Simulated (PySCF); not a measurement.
Computed properties of CH6O3Si2, SMILES O=CO[SiH2][SiH2]O

CH6O3Si2, SMILES O=CO[SiH2][SiH2]O. Coordinates come from a PBE0-D3(BJ)/def2-SVP optimisation. This is a generated structure with no PubChem entry under its InChIKey; it may be hypothetical. One conformer was computed; it need not be the lowest. All values are computed for the isolated molecule unless a solvent is named; none is compared with measurement here.

**Structure.** All 30 harmonic modes at PBE0-D3(BJ)/def2-SVP (PySCF) are real, so it is a minimum. With heavy atoms numbered as in [O:1]=[CH:2][O:3][SiH2:4][SiH2:5][OH:6], the shortest bond between them is O1–C2 at 1.208 Å and the longest Si4–Si5 at 2.354 Å.

**Vibrations.** The strongest infrared lines (harmonic, unscaled, degenerate partners summed) lie at 1312 cm⁻¹ (310 km/mol, O 48 %, C 39 %, H 13 %), 1826 cm⁻¹ (293 km/mol, C 61 %, O 37 %), 3787 cm⁻¹ (237 km/mol, H 94 %). The softest mode is at 61 cm⁻¹ and the zero-point energy is 46.8 kcal/mol.

**Electronic structure.** HF/def2-TZVP (PySCF) places the frontier levels at -10.93 and 2.64 eV, a gap of 13.57 eV, and gives a dipole moment of 2.87 D and a mean polarisability of 66.5 bohr³. PBE/def2-TZVP (PySCF) at the same geometry gives -6.69 and -1.84 eV, so its gap is 8.72 eV narrower. An orbital gap is neither the optical nor the fundamental gap.

**Excitations.** TDA-CAM-B3LYP/def2-SVPD (PySCF) has S1 at 5.94 eV (209 nm, f = 0.002, weak); the most intense of the 10 singlets computed lies at 7.96 eV (f = 0.14). T1 (TDA) is at 5.40 eV, 0.54 eV under S1. TDA-PBE/def2-SVPD (PySCF) puts S1 at 4.87 eV. No vertical singlet excitation falls in the visible range (under 3.1 eV).

**NMR.** GIAO shifts at PBE0/pcSseg-1 (PySCF) (non-relativistic, atoms alike by connectivity averaged): ¹³C at 171.5 ppm against TMS; ¹H from 3.3 to 8.3 ppm against TMS; ²⁹Si from -31.3 to -7.1 ppm against TMS.

**Solvation.** SMD-PBE0/def2-SVP (PySCF) gives -1.9 kcal/mol in water, -3.3 kcal/mol in tetrahydrofuran, -3.2 kcal/mol in dimethylsulfoxide (1 M in both phases, gas-phase geometry); of these solvents tetrahydrofuran holds the molecule best.
